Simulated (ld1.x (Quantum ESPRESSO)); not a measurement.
# Plane-wave convergence, TM potential for Ti (Z = 22)

ld1.x (Quantum ESPRESSO) 7.5 input, shortened:

```
&input
   title='Ti', zed=22., rel=1, dft='PBE', iswitch=3,
   config='[Ar] 3d2 4s2 4p0'
 /
 &inputp
   pseudotype=2, tm=.true., lloc=2,
   nlcc=.true., new_core_ps=.true., rcore=0.70
 /
3
3S  1  0   2.00   0.00  1.65  1.65  0.0
3P  2  1   6.00   0.00  1.40  1.40  0.0
3D  3  2   2.00   0.00  2.45  2.45  0.0
 &test
   configts(1)='3s2 3p6 3d2 4s2 4p0'
 /
```

Occupied shells without a wave of their own: 4s. They enter only through the test configuration that unscreens the potential, and ld1.x also counts them in the model core charge.

The pseudo-atom Hamiltonian at the reference potential is diagonalised in spherical Bessel functions j_l(qr) that vanish at 20 bohr, with q² up to the cutoff. All-electron valence levels (Ry): 3s -4.6035, 4s -0.3283, 3p -2.8562, 4p -0.1078, 3d -0.3130.

How do the lowest levels (Ry) of each channel move with the cutoff, and are there ghosts?

```csv
cutoff (Ry),s #1,s #2,s #3,p #1,p #2,p #3,d #1,f #1,f #2,Σ f·Δε (mRy)
8,-4.5067,-0.2749,0.0084,-1.6739,-0.0529,0.0605,0.0375,0.1040,0.2210,8177.9
15,-4.5869,-0.3149,0.0019,-2.5431,-0.0769,0.0519,0.0165,0.1040,0.2210,2680.5
30,-4.5994,-0.3663,-0.0078,-2.8418,-0.0909,0.0477,-0.2785,0.1040,0.2210,169.9
45,-4.6028,-0.3695,-0.0086,-2.8557,-0.0924,0.0473,-0.3125,0.1040,0.2210,5.6
70,-4.6034,-0.3695,-0.0086,-2.8560,-0.0924,0.0473,-0.3129,0.1040,0.2210,1.5
100,-4.6034,-0.3696,-0.0086,-2.8562,-0.0924,0.0473,-0.3130,0.1040,0.2210,0.0
400,-4.6035,-0.3696,-0.0086,-2.8562,-0.0924,0.0473,-0.3130,0.1040,0.2210,0.0
```

Result: no extra level below or beside the all-electron valence levels (s, p, d, f tested); 10 mRy is reached at 45 Ry and 1 mRy at 80 Ry.

The potential misses its own reference levels by up to 0.6 eV. ld1.x takes every shell without a wave as core, so the model core holds the 4s electrons as well and exchange and correlation see them twice. This cancels in the reference configuration, but the file is broken for other ones, and its errors say nothing about a proper core correction. Its largest configuration-test error is -5683 meV.

The calculation behind this took 1.2 s of wall time on one thread (processor not recorded).
